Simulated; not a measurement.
Calculated with an electronic-structure code (gas phase, PBE0-D4/def2-TZVP geometries, no zero-point term in ΔE). CCSD(T)/CBS is the MP2 limit (def2-TZVPP, def2-QZVPP) plus CCSD(T) − MP2 in def2-TZVPP, frozen cores. Functionals use def2-TZVPP. B3LYP here is the variant with VWN-RPA as its local correlation; programs differ in this. One conformer a species, not always the lowest.

`[AlH2][NH][SiH2]Cl` + `C[SiH2]P` → `[AlH2][SiH2]P` + `CN[SiH2]Cl`  (redistribution)

`[AlH2][NH][SiH2]Cl`:

Z-matrix (Å, degrees):
```
Si
N 1 1.708
Cl 1 2.066 2 112.4
H 1 1.481 2 111.9 3 118.1
H 1 1.479 2 108.2 3 -118.0
Al 2 1.790 1 128.6 3 103.5
H 2 1.013 1 114.8 3 -72.5
H 6 1.579 2 117.4 1 2.6
H 6 1.581 2 117.3 1 -178.1
```

`C[SiH2]P`:

Z-matrix (Å, degrees):
```
C
Si 1 1.871
H 1 1.092 2 110.9
H 1 1.093 2 110.6 3 119.8
H 1 1.092 2 110.8 3 -120.1
P 2 2.258 1 109.3 3 62.8
H 2 1.489 1 110.5 3 179.8
H 2 1.489 1 110.2 3 -61.1
H 6 1.421 2 93.9 1 -75.8
H 6 1.421 2 94.0 1 -169.5
```

`[AlH2][SiH2]P`:

Z-matrix (Å, degrees):
```
Si
P 1 2.268
Al 1 2.455 2 109.4
H 1 1.494 2 105.2 3 -117.5
H 1 1.491 2 112.2 3 126.6
H 2 1.421 1 95.3 3 -162.8
H 2 1.422 1 94.4 3 -69.1
H 3 1.589 1 121.4 2 128.5
H 3 1.588 1 119.3 2 -51.0
```

`CN[SiH2]Cl`:

Cartesian coordinates in Å:
```
C -0.502 -1.090 0.743
N -0.656 0.018 -0.179
Si 0.570 1.141 -0.519
Cl 2.179 0.377 -1.583
H -0.110 -1.996 0.266
H -1.456 -1.335 1.218
H 0.193 -0.808 1.537
H -1.355 -0.141 -0.888
H -0.010 2.216 -1.352
H 1.147 1.619 0.756
```

```
             level  ΔE (kJ/mol)  difference from CCSD(T)/CBS
           BLYP-D4        174.9                         -8.9
           PBE0-D4        166.5                        -17.3
           ωB97X-V        177.0                         -6.8
          PBE-QIDH        179.5                         -4.3
            revPBE        158.5                        -25.3
             B3LYP        176.6                         -7.2
           r2SCANh        181.9                         -1.9
           r2SCAN0        181.9                         -1.9
             BHLYP        182.7                         -1.1
         CAM-B3LYP        182.7                         -1.1
RPA@PBE/def2-TZVPP        175.7                         -8.1
     HF/def2-TZVPP        182.8                         -1.0
    MP2/def2-TZVPP        195.4                         11.6
SCS-MP2/def2-TZVPP        190.6                          6.8
CCSD(T)/def2-TZVPP        182.3                         -1.5
     HF/def2-QZVPP        184.2                          0.4
       CCSD(T)/CBS        183.8                            0
```

Largest T1 diagnostic among the species: 0.014.

From BLYP to BHLYP (50 % exact exchange), in def2-TZVPP and without D4, ΔE moves by +9.9 kJ/mol. Leaving LDA and LC-ωPBE aside and taking each functional with its dispersion term where it has one, the values, not all of them listed here, spread over 26.9 kJ/mol, from revPBE-D4 to ωB97M-V. LDA lies +3.3 kJ/mol from PBE without D4. At CCSD(T), def2-SVP lies −15.1 kJ/mol from the extrapolated value and def2-TZVPP −1.5 kJ/mol.

CCSD(T)/CBS has its own doubt, a few kJ/mol and more with outer-core shells, so smaller differences from it don't rank the levels.

Wall times of runs on species here (9 to 10 atoms): CCSD(T)/def2-SVP single point (4 runs), 1.4 to 3.8 s each; BLYP-D4/def2-TZVPP single point (4 runs), 1.4 to 2.6 s each; PBE0-D4/def2-TZVPP single point (4 runs), 1.9 to 4.1 s each; B97M-V/def2-TZVPP single point (4 runs), 5.5 to 13 s each; PBE0-D4/def2-TZVP relaxation (4 runs), 11 to 37 s each; PBE0-D4/def2-TZVP vibrational analysis (4 runs), 72 s to 2.5 min each. They ran on 2 threads of various Arm Neoverse and Intel Xeon processors (where recorded). Some hosts were shared, and the program was a development build.
